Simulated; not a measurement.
Saddle point of CH$_{5}$GaS$_{2}$, singlet (CH₅GaS₂ ([CH3][Ga]([SH])[SH]) → CH₃GaS ([CH3][Ga][S]) + H₂S; bonds formed: S2–H4; bonds broken: Ga1–S2, S3–H4), PBE0-D4/def2-TZVP structure:

Ga1  (0.489, -0.429, -0.210)
S2  (-0.761, 1.215, -1.686)
S3  (1.140, -1.413, -1.934)
H4  (0.023, 0.089, -2.317)
C5  (0.284, -0.047, 1.682)
H6  (-1.893, 0.492, -1.661)
H7  (0.586, 0.982, 1.881)
H8  (-0.763, -0.163, 1.968)
H9  (0.896, -0.727, 2.277)
(Å)

Energies are electronic, without zero-point energy. Barriers and step energies count from the start structure reached by relaxing down the imaginary mode; all methods use the PBE0-D4 structures, on which another method's saddle can fall below an end. Computed with an electronic-structure code (basis: def2-TZVPP, with def2-QZVPP for the basis limit); correlated methods freeze the cores. Filled d shells of the heavier atoms are correlated. The def2 sets are not built for correlating such inner shells, so the correlated values are less sure here. B3LYP uses VWN-RPA correlation. Extrapolation: Hartree–Fock as exp(−7.88 √X), correlation as X^−2.97.

| method | barrier (eV) | step energy (eV) |
| --- | --- | --- |
| SPW92 | 1.177 | 1.296 |
| PBE-D4 | 1.293 | 1.251 |
| BLYP-D4 | 1.373 | 1.184 |
| r2SCAN-D4 | 1.455 | 1.356 |
| B97M-V | 1.547 | 1.324 |
| PBE0-D4 | 1.505 | 1.383 |
| B3LYP-D4 | 1.544 | 1.302 |
| r2SCAN0-D4 | 1.597 | 1.437 |
| BHLYP-D4 | 1.790 | 1.445 |
| CAM-B3LYP-D4 | ? | 1.397 |
| wB97X-V | 1.744 | 1.456 |
| wB97M-V | 1.671 | 1.387 |
| B2PLYP | ? | 1.331 |
| PBE-QIDH | 1.637 | 1.457 |
| RPA on PBE | 1.631 | 1.350 |
| HF | ? | 1.557 |
| MP2 | 1.596 | 1.395 |
| CCSD | 1.797 | 1.453 |
| CCSD(T) | 1.668 | 1.400 |

Task: Fill in the withheld barriers. (To be estimated.)

Result: Computed: HF 2.189; CAM-B3LYP-D4 1.688; B2PLYP 1.590 eV. Each is the energy of the saddle less that of the start structure, by the same method.

For comparison, the barrier by CCSD(T) at an estimated basis limit (MP2 extrapolated from triple and quadruple zeta, plus CCSD(T) − MP2 in triple zeta) is 1.618 eV.

No T1 diagnostic of these runs exceeds 0.016.

Labels in which every atom is bracketed show which atoms are joined, not bond orders.

For scale, one of the runs: CCSD(T)/def2-TZVPP, 233 basis functions, launched by `dft run in.yaml --threads 4 --pin off --events-out ev --progress --plain --max-ram 9574MiB`. Hardware: 4 CPU threads of an Intel Xeon, shared host. Wall time 2.7 min; peak host memory 3.8 GiB.
